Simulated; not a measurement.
Reactions of CH₅ClFNOSi (`N[SiH](Cl)C(O)F`).

Isolated molecules relaxed with PBE0-D4/def2-TZVP; ΔE leaves out vibrations. CCSD(T)/CBS adds triple-zeta CCSD(T) − MP2 to the extrapolated MP2 energy (def2 sets, frozen cores). This one scheme is used for every species, atoms too. Open shells (•) are unrestricted, without spin–orbit coupling. Spin–orbit coupling would lower the free atoms: a little for C, Cl, F, O, Si. Each species was taken in one conformer, which may not be the lowest.

(1) Order these by ΔE at CCSD(T)/CBS, lowest first. (An estimate is asked.)
A. `N[Si@@H](Cl)[C@H](O)F` + CH₃OH → `CO[SiH](N)Cl` + `OCF`
B. `N[Si@@H](Cl)[C@H](O)F` + H₂ → `N[SiH2]C(O)F` + HCl
C. `N[Si@@H](Cl)[C@H](O)F` + `O[SiH3]` → `N[SiH](Cl)O[SiH3]` + `OCF`
D. `N[Si@@H](Cl)[C@H](O)F` → `OC(F)Cl` + `N[SiH]`
E. `N[Si@@H](Cl)[C@H](O)F` → C• + Cl• + F• + 5 H• + N• + O• + Si•
F. `N[Si@@H](Cl)[C@H](O)F` → `[CH]F` + `N[SiH](O)Cl`
G. `N[Si@@H](Cl)[C@H](O)F` + NH₃ → `N[SiH](N)Cl` + `OCF`
H. `N[Si@@H](Cl)[C@H](O)F` + `N[SiH2]N` → `N[SiH2]N[SiH](N)Cl` + `OCF`

Largest T1 diagnostic: 0.018, for `[CH]F`.

Answers

(1) C (-154.9 kJ/mol), A (-136.4 kJ/mol), H (-108.8 kJ/mol), G (-93.9 kJ/mol), B (+86.7 kJ/mol), F (+216.6 kJ/mol), D (+289.9 kJ/mol), E (+3974.4 kJ/mol).

Wall times of runs on species here: PBE0-D4/def2-TZVP vibrational analysis (14 runs), 0.15 s to 2.7 min each. They ran on 2 to 4 threads of various AMD EPYC and Arm Neoverse processors (where recorded), plus one NVIDIA H100 GPU for one of the runs. Some shared hosts and GPUs; development build.
